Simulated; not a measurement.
Q: The mean radii <r> (bohr) of the occupied orbitals of an atom or ion are listed with their occupations. Method: scalar-relativistic Kohn-Sham, r2SCAN, spin-polarised, spherical densities, finite nucleus; meta-GGA in the generalised Kohn-Sham scheme; Fermi nuclear charge, rms radius of each element as measured or else 0.836 A^(1/3) + 0.57 fm; computed with a radial shooting solver on a logarithmic mesh with Libxc functionals.

| orbital | occ. | <r> |
|---|---|---|
| 1s up | 1 | 0.01181 |
| 1s down | 1 | 0.01181 |
| 2s up | 1 | 0.04949 |
| 2s down | 1 | 0.04949 |
| 2p up | 3 | 0.04751 |
| 2p down | 3 | 0.04751 |
| 3s up | 1 | 0.1280 |
| 3s down | 1 | 0.1280 |
| 3p up | 3 | 0.1345 |
| 3p down | 3 | 0.1345 |
| 3d up | 5 | 0.1232 |
| 3d down | 5 | 0.1231 |
| 4s up | 1 | 0.2746 |
| 4s down | 1 | 0.2747 |
| 4p up | 3 | 0.2999 |
| 4p down | 3 | 0.2999 |
| 4d up | 5 | 0.3100 |
| 4d down | 5 | 0.3100 |
| 4f up | 7 | 0.2995 |
| 4f down | 7 | 0.2995 |
| 5s up | 1 | 0.5580 |
| 5s down | 1 | 0.5571 |
| 5p up | 3 | 0.6326 |
| 5p down | 3 | 0.6315 |
| 5d up | 5 | 0.7269 |
| 5d down | 5 | 0.7262 |
| 6s up | 1 | 1.207 |
| 6s down | 1 | 1.213 |
| 6p up | 3 | 1.509 |
| 6p down | 3 | 1.508 |
| 5f up | 7 | 1.004 |
| 5f down | 4 | 1.010 |
| 7s up | 1 | 3.128 |
| 6d up | 1 | 2.432 |
| 7p up | 1 | 4.098 |

Name the element and its charge. Open shells, if any, are filled with parallel spins first.

A: Z = 101, mendelevium, charge +1: Md+ in [Rn] 5f11 6d1 7s1 7p1. The 1s radius gives Z: for a bare nucleus <r> = (2 gamma + 1)/(2Z) with gamma = sqrt(1 - (Z/c)^2), 0.01164 bohr for Z = 101, and screening makes it slightly larger (0.01181 here). The occupations add up to 100, and the charge is Z minus that.

The calculation behind this took 0.34 s (wall time) on one thread (processor not recorded).
